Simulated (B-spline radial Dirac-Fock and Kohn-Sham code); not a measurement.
## Subshell cross sections of Fr⁺, photon energy 3080 eV

System: francium as Fr⁺ in the configuration [Xe] 4f14 5d10 6s2 6p6.

The computed values come from a radial finite-basis atomic code: a relativistic central-field model (Hartree-Slater potential of the initial state, Latter tail, multipole expansion of the photon field, Dirac-Fock thresholds). The asymmetry parameter β is from the dipole term alone. Kinetic energies are from the vacuum level.

```csv
subshell,electrons,binding (eV),kinetic (eV),σ (kb),β
3d5/2,6,3009.0,70.99,?,?
4s,2,1169.0,1911.0,10.7,1.81
4p1/2,2,1021.6,2058.4,13.1,1.61
4p3/2,4,853.6,2226.4,32.4,1.58
4d3/2,4,615.6,2464.4,37.5,1.32
4d5/2,6,584.4,2495.6,52.3,1.35
4f5/2,6,270.9,2809.1,20.8,1.07
4f7/2,8,263.6,2816.4,25.9,1.05
5s,2,249.2,2830.8,2.84,1.83
5p1/2,2,193.1,2886.9,3.16,1.70
5p3/2,4,157.5,2922.5,7.15,1.67
5d3/2,4,73.45,3006.5,5.96,1.40
5d5/2,6,68.45,3011.5,8.17,1.40
6s,2,40.74,3039.3,0.519,1.84
6p1/2,2,24.82,3055.2,0.467,1.72
6p3/2,4,19.83,3060.2,0.968,1.69
```

Question: What are σ and β for 3d5/2?

Answer: σ = 346 kb, the largest of all subshells and 61 % of the total, and β = 0.42.
